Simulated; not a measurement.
Cost and result for the atomization energy of `[OH][GeH2][CH2][SiH](O)Cl` (13 atoms, 12 bonds).

Z-matrix (Å, degrees):
```
Ge
C 1 1.940
O 1 1.805 2 101.8
H 1 1.540 2 113.9 3 -116.1
H 1 1.541 2 113.6 3 116.3
Si 2 1.866 1 113.7 3 -50.3
H 2 1.094 1 109.5 3 -173.4
H 2 1.094 1 107.3 3 70.3
H 3 0.959 1 114.8 2 174.5
O 6 1.625 2 111.2 1 41.6
Cl 6 2.057 2 108.6 1 161.9
H 6 1.480 2 111.0 1 -82.4
H 10 0.973 6 114.8 2 -10.4
```

Charge 0, multiplicity 1. Correlated methods include outer-core shells of Ge, which these sets cover unevenly. Scalar relativity is left out up to krypton. Geometry: relaxed with PBE0-D4/def2-TZVP. It is one conformer, not always the lowest. Program: an electronic-structure code. All runs use 2 threads of an AMD EPYC 7R13 on a shared host and a share of an NVIDIA H100 80 GB. Times are those of one run each, without the atoms' runs, and a repeat can differ threefold. Electronic energies, without spin–orbit coupling; frozen cores. CCSD(T)/CBS adds CCSD(T) − MP2 in def2-TZVPP to the MP2 limit, and its time is that of the two runs behind it. T1 = 0.011. With those shells the extrapolation isn't a true limit. B3LYP takes the VWN-RPA correlation (the form of Gaussian; ORCA's B3LYP/G).

CCSD(T)/CBS is a level of theory with its own doubt, some kJ/mol a heavy atom from the limit and from the frozen cores, so smaller differences don't rank the functionals.

| level | functions | wall time |
| --- | --- | --- |
| PBE0-D4/def2-TZVPP | 323 | 4.5 s |
| r2SCAN-D4/def2-TZVPP (with forces) | 323 | 4.9 s |
| B3LYP-D4/def2-TZVPP (with forces) | 323 | 5 s |
| PBE-D4/def2-TZVPP (with forces) | 323 | 5.5 s |
| B2PLYP/def2-TZVPP | 323 | 6.5 s |
| MP2/def2-QZVPP | 610 | 6.5 s |
| ωB97M-V/def2-TZVPP (with forces) | 323 | 10 s |
| ωB97X-V/def2-TZVPP | 323 | 11 s |
| CCSD(T)/def2-TZVPP | 323 | 13 s |
| CCSD(T)/CBS(def2) | – | 20 s |

Q: What atomization energy does each give, and how far from CCSD(T)/CBS? (Best estimate.)

A: the program gave:
| level | atomization (kcal/mol) | difference from CCSD(T)/CBS | per bond |
| --- | --- | --- | --- |
| PBE0-D4/def2-TZVPP | 1087.2 | -15.7 | -1.3 |
| r2SCAN-D4/def2-TZVPP (with forces) | 1099.1 | -3.8 | -0.3 |
| B3LYP-D4/def2-TZVPP (with forces) | 1087.4 | -15.5 | -1.3 |
| PBE-D4/def2-TZVPP (with forces) | 1103.9 | 1.0 | 0.1 |
| B2PLYP/def2-TZVPP | 1079.9 | -23.0 | -1.9 |
| MP2/def2-QZVPP | 1110.8 | 7.9 | 0.7 |
| ωB97M-V/def2-TZVPP (with forces) | 1097.5 | -5.4 | -0.4 |
| ωB97X-V/def2-TZVPP | 1101.0 | -1.9 | -0.2 |
| CCSD(T)/def2-TZVPP | 1073.1 | -29.8 | -2.5 |
| CCSD(T)/CBS(def2) | 1102.9 | 0.0 | 0.0 |

The D4 term adds +13.6 kcal/mol with B3LYP and +7.2 kcal/mol with PBE0; it sums over pairs of atoms, weighted by their polarisabilities, and B3LYP, whose exchange is more repulsive, gets the larger term. In def2-TZVPP, CCSD(T) changes the Hartree–Fock value by +282.6 kcal/mol (the triples alone add +16.7 kcal/mol) and MP2 changes it by +302.7 kcal/mol; breaking electron pairs costs correlation energy, which Hartree–Fock lacks. From PBE to PBE0 (25 % exact exchange), in def2-TZVPP and without D4, the atomization energy moves by −15.4 kcal/mol: exact exchange takes away binding that semilocal exchange gives to molecules.

For some Ge, Se and Sn compounds the MP2-based and the directly extrapolated limit differ by 10 to 25 kJ/mol.
